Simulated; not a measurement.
Consider the redistribution: `[CH3][Ge]([NH2])([F])[F]` + `CO[SiH](N)Cl` → `[CH3][Ge]([NH2])([F])[Cl]` + `CO[SiH](N)F`.

Gas-phase electronic energies from the program, PBE0-D4/def2-TZVP geometries. CBS: MP2 limit from def2 TZ/QZ plus the TZ coupled-cluster correction, frozen cores. For Ge outer-core shells are correlated without core-valence functions, which leaves a few kJ/mol of doubt a bond. Scalar relativity is left out up to krypton. Each species was taken in one conformer, which may not be the lowest.

| species | CCSD(T)/CBS(def2) energy (Eh) |
| --- | --- |
| `[CH3][Ge]([NH2])([F])[F]` | -2371.58148 |
| `CO[SiH](N)Cl` | -920.52349 |
| `[CH3][Ge]([NH2])([F])[Cl]` | -2731.56957 |
| `CO[SiH](N)F` | -560.55584 |

Problem. Work out ΔE.

Solution. ΔE = (-2731.56957) + (-560.55584) − (-2371.58148) − (-920.52349) = -0.02044 Eh = -0.56 eV.

Largest T1 diagnostic among the species: 0.011.

Leaving LDA and LC-ωPBE aside and taking each functional with its dispersion term where it has one, the values, not all of them listed here, spread over 0.11 eV, from BHLYP-D4 to revPBE-D4. From BLYP to BHLYP (50 % exact exchange), in def2-TZVPP and without D4, ΔE moves by −0.05 eV. In def2-TZVPP, CCSD(T) changes the Hartree–Fock value by +0.06 eV (the triples alone add +0.01 eV) and MP2 changes it by +0.07 eV.

Wall times of runs on species here (10 to 11 atoms): revPBE-D4/def2-TZVPP single point (4 runs), 1.9 to 4.1 s each; LC-wPBE/def2-TZVPP single point, 2.8 s; PBE0-D4/def2-TZVP relaxation (4 runs), 26 to 87 s each; CCSD(T)/def2-TZVPP single point (4 runs), 45 s to 7.9 min each. They ran on 4 threads of Arm Neoverse V1 (where recorded). Some hosts were shared with other jobs. The program was a development build.
